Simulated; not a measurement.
All-electron atom: W V in [Xe] 4f14 5d1.75 6d0.25 (fractional occupations, a model configuration). Calculated with a radial shooting solver on a logarithmic mesh with Libxc functionals: Dirac Kohn-Sham, revPBE, spin-unpolarised, spherical densities, point nucleus; open shells are shared between the two j in proportion to 2j + 1.

Unscreened Slater integrals over Kohn-Sham orbitals (eV). Large and small components are both included.

F0(6d5/2,6d5/2): 6.2029
F2(6d5/2,6d5/2): 3.3341
F4(6d5/2,6d5/2): 2.2954
F0(6d5/2,6d3/2): 6.2436
F2(6d5/2,6d3/2): 3.3569
G2(6d5/2,6d3/2): 3.3540
G4(6d5/2,6d3/2): 2.3091
F0(6d5/2,5d5/2): 7.7986
F2(6d5/2,5d5/2): 2.2266
F4(6d5/2,5d5/2): 1.0904
G0(6d5/2,5d5/2): 0.55762
G2(6d5/2,5d5/2): 0.74635
G4(6d5/2,5d5/2): 0.62515
F0(6d5/2,5d3/2): 7.8258
F2(6d5/2,5d3/2): 2.1930
G2(6d5/2,5d3/2): 0.75138
G4(6d5/2,5d3/2): 0.62425
F0(6d3/2,6d3/2): 6.2855
F2(6d3/2,6d3/2): 3.3826
F0(6d3/2,5d5/2): 7.8805
F2(6d3/2,5d5/2): 2.2697
G2(6d3/2,5d5/2): 0.74353
G4(6d3/2,5d5/2): 0.62663
F0(6d3/2,5d3/2): 7.9079
F2(6d3/2,5d3/2): 2.2346
G0(6d3/2,5d3/2): 0.55916
G2(6d3/2,5d3/2): 0.74613
F0(5d5/2,5d5/2): 14.757
F2(5d5/2,5d5/2): 7.8161
F4(5d5/2,5d5/2): 5.2148
F0(5d5/2,5d3/2): 14.923
F2(5d5/2,5d3/2): 7.8973
G2(5d5/2,5d3/2): 7.8904
G4(5d5/2,5d3/2): 5.2644
F0(5d3/2,5d3/2): 15.096
F2(5d3/2,5d3/2): 7.9901

The run behind this needed 0.18 s of wall time on one thread (processor not recorded).
